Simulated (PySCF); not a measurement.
Isomers of C7H10OSi side by side.

PySCF, wB97X-D/def2-SVPD, density fitting, gas phase; each molecule at its own PBE0-D3(BJ)/def2-SVP geometry, one conformer. Singlet excitations by full TDDFT with frozen cores, triplets by Tamm–Dancoff TDDFT and ionisation energies by ΔSCF, from the lowest of the holes tried. 

Torsions of the conformers computed, which needn't be the lowest (atom-mapped SMILES):
- `[CH:1]#[C:2][SiH2:3][O:4]/[CH:5]=[CH:6]/[CH2:7][CH:8]=[CH2:9]`: C2–Si3–O4–C5 65°, Si3–O4–C5–C6 -4°, C5–C6–C7–C8 -116°, C6–C7–C8–C9 -119°
- `[CH:1]#[C:2][C@@H:3]1[CH2:4][Si@@H:5]1/[CH:6]=[CH:7]/[O:8][CH3:9]`: C4–Si5–C6–C7 149°, C6–C7–O8–C9 -1°
- `[CH3:1][SiH2:2][O:3][c:4]1[cH:5][cH:6][cH:7][cH:8][cH:9]1`: C1–Si2–O3–C4 -178°, Si2–O3–C4–C5 178°
- `[cH:1]1[cH:2][o:3][c:4]([C@@H:5]2[CH2:6][CH2:7][SiH2:8]2)[cH:9]1`: O3–C4–C5–C6 52°
- `[CH:1]#[C:2][SiH2:3][O:4]/[CH:5]=[CH:6]\[CH2:7][CH:8]=[CH2:9]`: C2–Si3–O4–C5 -46°, Si3–O4–C5–C6 -161°, C5–C6–C7–C8 -115°, C6–C7–C8–C9 -119°
- `[CH2:1]=[C:2]1[CH:3]=[CH:4]/[C:5]1=[C:6](\[CH3:7])[O:8][SiH3:9]`: C5–C6–O8–Si9 156°
- `[CH:1]#[C:2][C@@H:3]1[CH2:4][Si@@H:5]1/[CH:6]=[CH:7]\[O:8][CH3:9]`: C4–Si5–C6–C7 135°, C6–C7–O8–C9 175°
- `[CH2:1]=[C:2]1[CH:3]=[CH:4]/[C:5]1=[C:6](/[CH3:7])[O:8][SiH3:9]`: C5–C6–O8–Si9 163°
- `[CH3:1][c:2]1[cH:3][cH:4][c:5]([O:6][SiH3:7])[cH:8][cH:9]1`: C4–C5–O6–Si7 180°
- `[CH:1]#[C:2][C@@H:3]1[CH2:4][Si@H:5]1/[CH:6]=[CH:7]/[O:8][CH3:9]`: C4–Si5–C6–C7 -23°, C6–C7–O8–C9 0°
- `[SiH3:1][O:2][CH2:3][c:4]1[cH:5][cH:6][cH:7][cH:8][cH:9]1`: Si1–O2–C3–C4 -65°, O2–C3–C4–C5 -44°

The conformers of `C#CC1=C[C@@H](C)[Si@@H](O)C1`, `C#C[C@@H]1C=CC[Si@@H]1OC`, `C#CC1=C[C@@H](C)[Si@H](O)C1` and `C#C[C@@H]1C=CC[Si@H]1OC` aren't listed.

Reference: `C#C[SiH2]O/C=C/CC=C`, with HOMO energy -8.54 eV, LUMO energy 1.16 eV, lowest singlet excitation 5.79 eV, lowest triplet excitation 4.29 eV, mean polarisability 112.8 au and vertical ionisation energy 8.62 eV.

Changes against it:

```
                    molecule  Δ electronic energy (kcal/mol)  Δ HOMO energy (eV)  Δ LUMO energy (eV)  Δ lowest singlet excitation (eV)  Δ lowest triplet excitation (eV)  Δ mean polarisability (au)  Δ vertical ionisation energy (eV)
         C#C[SiH2]O/C=C\CC=C                            -0.1               +0.07               -0.13                             -0.02                             -0.03                        +3.5                              -0.06
     C=C1C=C/C1=C(\C)O[SiH3]                            -4.7               +0.84               -0.18                             -1.36                             -1.38                        +8.1                              -0.94
C#CC1=C[C@@H](C)[Si@@H](O)C1                           -34.7               +0.12               -0.15                             -0.30                             -0.84                        -1.3                              -0.14
    C#C[C@@H]1C=CC[Si@@H]1OC                           -18.8               -0.24               +0.76                             +0.34                             +0.11                        -6.4                              +0.26
 C#CC1=C[C@@H](C)[Si@H](O)C1                           -34.7               -0.03               -0.27                             -0.30                             -0.83                        -1.8                              +0.01
  C#C[C@@H]1C[Si@@H]1/C=C\OC                           +32.6               +0.72               +0.06                             -0.51                             -0.52                        +7.4                              -0.76
     C=C1C=C/C1=C(/C)O[SiH3]                            -4.7               +0.83               -0.19                             -1.39                             -1.36                        +8.8                              -0.94
          Cc1ccc(O[SiH3])cc1                           -70.9               +0.40               +0.23                             -0.70                             -0.24                        +0.2                              -0.45
   C#C[C@@H]1C[Si@H]1/C=C/OC                           +30.7               +0.58               +0.20                             -0.28                             -0.13                        +5.7                              -0.59
            [SiH3]OCc1ccccc1                           -64.4               -0.46                0.00                             -0.39                             -0.15                        -3.8                              +0.44
     C#C[C@@H]1C=CC[Si@H]1OC                           -18.5               -0.36               +0.77                             +0.42                             +0.14                        -5.7                              +0.41
```

Rows whose labels were lost:

```csv
row,Δ electronic energy (kcal/mol),Δ HOMO energy (eV),Δ LUMO energy (eV),Δ lowest singlet excitation (eV),Δ lowest triplet excitation (eV),Δ mean polarisability (au),Δ vertical ionisation energy (eV)
P,-80.2,+0.24,+0.31,-0.56,-0.16,-1.4,-0.27
Q,+30.0,+0.63,+0.30,-0.23,-0.19,+4.1,-0.65
R,-30.1,+0.70,+0.62,-0.06,-0.36,-3.5,-0.71
```

Task: Which row belongs to which of `C#C[C@@H]1C[Si@@H]1/C=C/OC`, `C[SiH2]Oc1ccccc1` and `c1coc([C@@H]2CC[SiH2]2)c1`?

Result: P = `C[SiH2]Oc1ccccc1`, Q = `C#C[C@@H]1C[Si@@H]1/C=C/OC` and R = `c1coc([C@@H]2CC[SiH2]2)c1`. P and Q are told apart most clearly by the electronic energy (-80.2 against +30.0 kcal/mol); P and R are told apart most clearly by the electronic energy (-80.2 against -30.1 kcal/mol); Q and R are told apart most clearly by the electronic energy (+30.0 against -30.1 kcal/mol); P comes close to the labelled row of `Cc1ccc(O[SiH3])cc1` in every column; Q comes close to the labelled row of `C#C[C@@H]1C[Si@H]1/C=C/OC` in every column.

Task: Fit a straight line for the change of the HOMO energy against that of the mean polarisability over the labelled rows, and test it on P, Q and R.

Result: Over the 11 labelled rows the slope is 0.0792 eV/au, the intercept +0.12 eV, r = 0.93 and the standard error 0.18 eV. P: predicted +0.01, computed +0.24 eV; Q: predicted +0.44, computed +0.63 eV; R: predicted -0.16, computed +0.70 eV. The mean miss is 0.43 eV, against 0.3 eV for guessing the labelled rows' mean: the line is of no use for them.

The pairwise dispersion term of wB97X-D wasn't added to the energies; at a given geometry it leaves orbitals and properties as they are.

Run times: 15 timed runs behind this (TDDFT wB97X-D/def2-SVPD; inputs of 19 atoms) took 4.5 to 20 min of wall time each (median 8.3 min), on one thread of various AMD EPYC, Arm Neoverse and Intel Xeon processors. The hosts were shared with other jobs.
